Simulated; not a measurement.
Input (r2SCAN0/def2-TZVPD):

Input:
```yaml
crystal:
  periodic: [false, false, false]
  atoms:
    - {symbol: C, position_ang: [-1.58664186, 0.37584990, 0.12315250]}
    - {symbol: C, position_ang: [-1.20105588, -1.08023296, -0.25381804]}
    - {symbol: C, position_ang: [0.32611411, -1.07369064, -0.44818871]}
    - {symbol: C, position_ang: [0.81190637, 0.10471824, 0.42597829]}
    - {symbol: C, position_ang: [-0.26821345, 1.17066010, 0.13285936]}
    - {symbol: N, position_ang: [2.15240555, 0.52581073, 0.17060590]}
    - {symbol: H, position_ang: [-2.05129711, 0.40243011, 1.10961106]}
    - {symbol: H, position_ang: [-2.30460105, 0.80723904, -0.57457277]}
    - {symbol: H, position_ang: [-1.47707852, -1.76598344, 0.54822265]}
    - {symbol: H, position_ang: [-1.71367993, -1.42424801, -1.15229051]}
    - {symbol: H, position_ang: [0.58202676, -0.86048649, -1.49061163]}
    - {symbol: H, position_ang: [0.80261963, -2.01520309, -0.17751167]}
    - {symbol: H, position_ang: [0.73728716, -0.18780989, 1.47957011]}
    - {symbol: H, position_ang: [-0.25634316, 1.98374311, 0.85778995]}
    - {symbol: H, position_ang: [-0.07025835, 1.60272856, -0.85290100]}
    - {symbol: H, position_ang: [2.19183000, 0.79308712, -0.82144788]}
basis:
  gaussian:
    orbitals: def2-TZVPD
hamiltonian:
  xc: {name: r2SCAN0}
magnetization: {spin_polarized: true, initial_magnetization: 1}
output: {forces: true}
```

Output:

```
Functional definition: r2SCAN0
integrals: 0.28 GiB planned
1559 factors; their error is unknown
0.50 GiB of the device are held for the grids
1.98 GiB of device memory are held for the factors and their scratch space
mean field: 2.89 GiB planned
mean field evaluation 1: about -6824.5051 eV, gradient 4.6e1 eV
mean field evaluation 2: about -6821.1012 eV, gradient 5.3e1 eV
mean field evaluation 4: about -6834.3905 eV, gradient 2.7e0 eV
mean field evaluation 8: about -6834.4343 eV, gradient 9.2e-2 eV
mean field evaluation 16: about -6834.3886 eV, gradient 4.3e-4 eV
mean field -6834.38856044 eV, -251.1591470811 hartree, gradient 6.0e-5 eV, S^2 0.757120; 0 other end points of the search recorded, 0 dependent functions left out
the calculation of the forces begins
reference -6834.38857548 eV, -251.1591476340 hartree; 24, 23 occupied and 288, 289 virtual orbitals, 1559 factors
Total energy: -6834.38857548 eV, -251.1591476340 hartree
Atom 0 at    -1.586642     0.375850     0.123152 Å, force     0.185010    -0.050343    -0.023401 eV/Å
Atom 1 at    -1.201056    -1.080233    -0.253818 Å, force     0.135924     0.135022     0.024589 eV/Å
Atom 2 at     0.326114    -1.073691    -0.448189 Å, force    -0.056257     0.193574     0.134557 eV/Å
Atom 3 at     0.811906     0.104718     0.425978 Å, force    -0.223538    -0.022953    -0.139987 eV/Å
Atom 4 at    -0.268213     1.170660     0.132859 Å, force     0.057063    -0.234351     0.023770 eV/Å
Atom 5 at     2.152406     0.525811     0.170606 Å, force    -0.171801     0.010518    -0.216353 eV/Å
Atom 6 at    -2.051297     0.402430     1.109611 Å, force     0.054594    -0.006241    -0.094249 eV/Å
Atom 7 at    -2.304601     0.807239    -0.574573 Å, force     0.075272    -0.044613     0.069854 eV/Å
Atom 8 at    -1.477079    -1.765983     0.548223 Å, force     0.033590     0.073077    -0.073714 eV/Å
Atom 9 at    -1.713680    -1.424248    -1.152291 Å, force     0.053633     0.037101     0.091010 eV/Å
Atom 10 at     0.582027    -0.860486    -1.490612 Å, force    -0.025444     0.003124     0.089491 eV/Å
Atom 11 at     0.802620    -2.015203    -0.177512 Å, force    -0.051795     0.081024    -0.026105 eV/Å
Atom 12 at     0.737287    -0.187810     1.479570 Å, force    -0.012119     0.022159    -0.097989 eV/Å
Atom 13 at    -0.256343     1.983743     0.857790 Å, force    -0.010818    -0.073716    -0.066166 eV/Å
Atom 14 at    -0.070258     1.602729    -0.852901 Å, force    -0.010060    -0.054969     0.074451 eV/Å
Atom 15 at     2.191830     0.793087    -0.821448 Å, force    -0.033254    -0.068414     0.230240 eV/Å
Dipole moment:    -0.410341    -0.052487    -0.216982 e Å
```

It need not be the lowest isomer of its formula.
